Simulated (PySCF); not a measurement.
**Complexes of sulfur trioxide**

Gas-phase complexes of sulfur trioxide, each in one structure from a short search with a few starts, optimised by PBE0-D3(BJ)/def2-SVPD; other ways of binding may lie lower. Energies in kcal/mol, wB97M-D3(BJ)/def2-SVPD, counterpoise-corrected (PySCF): interaction is complex less parts frozen as they stand in it, binding adds what it costs to deform them. Contacts are written partner···sulfur trioxide; electrostatic, Pauli and orbital are terms of the uncorrected same energy, whose rest is dispersion or correlation.

1 other partner is left out, for which the search missed the form known or expected to bind best.

Frequency runs check only 4 of the 7 structures; these show no clear imaginary mode.

(1) Order these partners of sulfur trioxide by binding energy, strongest first: acetonitrile, methylamine, formaldehyde, ethylene, dimethyl ether, dimethyl sulfide, acetylene.

Results:

(1) methylamine (-29.2), dimethyl sulfide (-18.6), dimethyl ether (-16.0), formaldehyde (-11.0), acetonitrile (-9.4), ethylene (-6.2), acetylene (-5.6).
```tsv
partner	contact	distance (Å)	binding	interaction	electrostatic	Pauli	orbital
methylamine	N···S	1.97	-29.2	-37.6	-111.3	170.8	-96.4
dimethyl sulfide	S···S	2.37	-18.6	-27.6	-71.8	114.3	-69.0
dimethyl ether	O···S	2.11	-16.0	-20.4	-52.2	74.9	-42.2
formaldehyde	O···S	2.25	-11.0	-13.3	-32.2	44.3	-25.1
acetonitrile	N···S	2.37	-9.4	-10.8	-27.6	35.5	-19.7
ethylene	C···S	2.83	-6.2	-7.3	-14.7	21.0	-12.4
acetylene	C···S	2.88	-5.6	-6.2	-11.4	14.6	-8.5
```

Run times: 11 timed runs behind this (inputs of 8 to 13 atoms) took 27 s to 26 min of wall time each (median 78 s), on one thread of various Arm Neoverse and Intel Xeon processors. The hosts were shared, so the times are rough.
